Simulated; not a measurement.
Trial structure: Hydrogen selenide (intended: SMILES [SeH2]), every atom displaced at random, sigma 0.10 A.

```xyz
3

Se     0.0698     0.6834     0.0353
H     -1.2017    -0.3354     0.0110
H      1.1319    -0.3480    -0.0463
```
Charge 0, spin multiplicity 1.

Method: frozen-core MP2/def2-TZVP, restricted.

After 4 energy evaluations the energy has fallen by 0.302 eV and the intended bonds are there. The end point (C2v): minimum.

Final geometry:
```xyz
3

Se     0.0197     0.6768     0.0362
H     -1.0533    -0.3094     0.0088
H      1.0337    -0.3674    -0.0450
```

Bonds are judged by distance (1.2 times the sum of covalent radii, 1.32 for bridging hydrogen, 1.5 where pieces are held stiffly; atoms across a flat four-ring of two O, N, S or halogen bridges, and doubly bridged s-block atoms, are not joined).
